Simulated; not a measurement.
Reactions of `C[BH][GeH2][SiH3]`.

Computed with an electronic-structure code on PBE0-D4/def2-TZVP structures; ΔE is electronic, products minus reactants. CCSD(T)/CBS adds triple-zeta CCSD(T) − MP2 to the extrapolated MP2 energy (def2 sets, frozen cores). This one scheme is used for every species. Functionals use def2-TZVPP. For Ge outer-core shells are correlated without core-valence functions, which leaves a few kJ/mol of doubt a bond. Scalar relativity is left out up to krypton. One conformer a species, not always the lowest. Close contacts that the SMILES don't draw, and that count in the energies: H···Al 1.95 Å in `CB[NH][AlH2]`.

| reaction | ωB97M-V (kcal/mol) | CCSD(T)/CBS(def2) (kcal/mol) |
| --- | --- | --- |
| `C[BH][GeH2][SiH3]` + `[NH2][AlH2]` → `CB[NH][AlH2]` + `[SiH3][GeH3]` | -29.8 | -28.2 |
| `C[BH][GeH2][SiH3]` + `C=C(O)Cl` → `C=C(Cl)O[SiH3]` + `C[BH][GeH3]` | -15.3 | -14.8 |
| `C[BH][GeH2][SiH3]` + `CCO` → `CBOCC` + `[SiH3][GeH3]` | -38.4 | -36.7 |
| `C[BH][GeH2][SiH3]` + `CCS` → `CCS[SiH3]` + `C[BH][GeH3]` | -7.5 | -7.0 |
| `C[BH][GeH2][SiH3]` + `O[SiH3]` → `[SiH3][O][GeH2][SiH3]` + `BC` | -7.9 | -6.8 |
| `C[BH][GeH2][SiH3]` + `CCOB(Cl)Cl` → `[SiH3][GeH2][B](Cl)Cl` + `CBOCC` | -3.7 | -4.2 |
| `C[BH][GeH2][SiH3]` + `N#C[SiH](F)F` → `[BH2][GeH2][SiH3]` + `C[Si](F)(F)C#N` | -2.9 | -2.6 |
| `C[BH][GeH2][SiH3]` + `CS[SiH2][SiH3]` → `CB[SiH2]SC` + `[SiH3][GeH2][SiH3]` | -1.9 | -1.0 |
| `C[BH][GeH2][SiH3]` + BH₃ → `[BH2][GeH2][SiH3]` + `BC` | 0.0 | 0.2 |
| `C[BH][GeH2][SiH3]` + `COB(O)O[SiH3]` → `OB(O[SiH3])O[SiH3]` + `C[BH][GeH2][CH3]` | -34.3 | -34.6 |

Largest T1 diagnostic: 0.013, for `N#C[SiH](F)F`.

Wall-clock times of runs on species here (4 to 14 atoms): PBE0-D4/def2-TZVPP single point (26 runs), 0.45 to 39 s each on 2 to 4 threads, plus one NVIDIA H100 GPU for 3 of the runs; CCSD(T)/def2-TZVPP single point (26 runs), 0.85 s to 7.3 min each on 2 to 4 threads, plus one NVIDIA H100 GPU for 6 of the runs. They ran on various AMD EPYC, Arm Neoverse and Intel Xeon processors (where recorded). Some hosts and some GPUs were shared with other jobs. The program was a development build.
